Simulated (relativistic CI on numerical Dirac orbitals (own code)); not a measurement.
# One change at a time: Sg XLVI

Base calculation: Dirac-Coulomb-Breit CI, KLI orbitals optimised for each configuration, model QED (radiative potential, 1s self-energy scaled to tabulated hydrogen-like ionisation energies), unscaled Slater integrals.

CI space (outside the closed core [Kr]): 4d¹⁰4f¹⁴5s, 4d¹⁰4f¹⁴5p, 4d¹⁰4f¹⁴5d, 4d¹⁰4f¹³5s², 4d¹⁰4f¹⁴5f, 4d¹⁰4f¹²5s5p², 4d¹⁰4f¹⁴5g, 4d¹⁰4f¹³5s5p, 4d¹⁰4f¹³5p², 4d¹⁰4f¹²5s²5p, 4d¹⁰4f¹²5s5d², 4d¹⁰4f¹³5p5d, 4d¹⁰4f¹⁴6s, 4d¹⁰4f¹³5s5d, 4d⁹4f¹⁴5s², 4d¹⁰4f¹²5s²5d. Levels of other configurations are missing.

Variants: (1) QED terms removed. Shifts of the energy above 4d¹⁰4f¹⁴5s ²S1/2, in eV, for the lowest level and the first level of each name with at least 55 % of one term (blank where a level changes its place among those of its configuration and J or its character, or is not in the variant):

```
              Level     Base    Δ(1)
   4d¹⁰4f¹⁴5s ²S1/2    0.000   0.000
  4d¹⁰4f¹⁴5p ²P°1/2  100.067  +1.470
  4d¹⁰4f¹⁴5p ²P°3/2  292.142  +1.487
 4d¹⁰4f¹³5s² ²F°7/2  328.836  -2.071
 4d¹⁰4f¹³5s² ²F°5/2  356.160  -2.161
   4d¹⁰4f¹⁴5d ²D3/2  443.131  +1.848
 4d¹⁰4f¹³5s5p ⁴G5/2  445.168  -0.676
   4d¹⁰4f¹⁴5d ²D5/2  477.490  +1.846
4d¹⁰4f¹³5s5p ⁴G11/2  610.962  -0.568
 4d¹⁰4f¹³5s5p ²D3/2  612.894  -0.568
 4d¹⁰4f¹³5s5p ⁴F9/2  614.744  -0.568
 4d¹⁰4f¹³5s5p ⁴D1/2  636.715  -0.657
 4d¹⁰4f¹³5s5p ⁴D3/2  638.933  -0.657
 4d¹⁰4f¹³5s5p ²F5/2  655.570  -0.654
```

At this charge energies of transitions that change n are usually good to better than 1 %, and those within a shell (Δn = 0) to a few per cent.

Ionisation energy from the two ground configurations alone: base 2047.25 eV; QED terms removed 2049.14 eV.

LS names give the leading component of a level, which can be under half, so a name can repeat, a term be missing and a line seem to break the LS rules.

Of two timed runs behind this, the shorter took 3.5 s of wall time and the longer 4 s, on one thread (processor not recorded).
